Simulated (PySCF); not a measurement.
A species of formula C6H11OP has this rotational fingerprint, computed with PBE0/pcSseg-1 in PySCF (dipole) on a GFN2-xTB geometry, gas phase:

* Rotational constants: A = 3963, B = 1010, C = 877.5 MHz
* Dipole components: |μa| = 3.87 D, |μb| = 1.60 D, |μc| = 1.06 D
* Inertial defect: -51.96 u·Å²
* κ: -0.91

**Question.** Which structure is it? (One computed conformer of each.)
A. `[CH3:1][C:2]1=[CH:3][P@:4]1(=[O:5])[CH:6]([CH3:7])[CH3:8]` with C3–P4–C6–C7 -147°
B. `[CH3:1][CH2:2][C:3]1=[CH:4][CH2:5][P@@H:6](=[O:7])[CH2:8]1` with C1–C2–C3–C4 -112°, C3–C4–C5–P6 20°, C4–C5–P6–O7 -154°, C5–P6–C8–C3 27°, C2–C3–C8–P6 160°
C. `[CH2:1]=[CH:2][CH2:3][P@@:4]([CH3:5])(=[O:6])[CH:7]=[CH2:8]` with C1–C2–C3–P4 115°, C2–C3–P4–C5 -65°, C3–P4–C7–C8 -123°

**Answer.** B. It is CCC1=CC[P@@H](=O)C1, a near-prolate asymmetric top, point group C1. The candidates at the same level (rigid rotor, commonest isotopes):

```
             SMILES  A (MHz)  B (MHz)  C (MHz)  μa (D)  μb (D)  μc (D)  Δ (u·Å²)  point group                        rotor
C=CC[P@@](C)(=O)C=C     3264     1037     1012    0.17    0.01    3.64   -143.09           C1  near-prolate asymmetric top
CC1=C[P@]1(=O)C(C)C     2760     1164     1091    0.94    2.83    2.83   -154.27           C1  near-prolate asymmetric top
CCC1=CC[P@@H](=O)C1     3963     1010    877.5    3.87    1.60    1.06    -51.96           C1  near-prolate asymmetric top
```

`CC1=C[P@]1(=O)C(C)C` has A 30 % too low; `C=CC[P@@](C)(=O)C=C` has A 18 % too low. No structure here is proved a minimum.

Time and hardware: 3 timed runs behind this (PBE0/pcSseg-1 NMR shielding; inputs of 19 atoms) took 44 s to 2.1 min of wall time each, on one thread of Intel Xeon Platinum 8488C (where recorded). Some hosts were shared, so the times are rough.
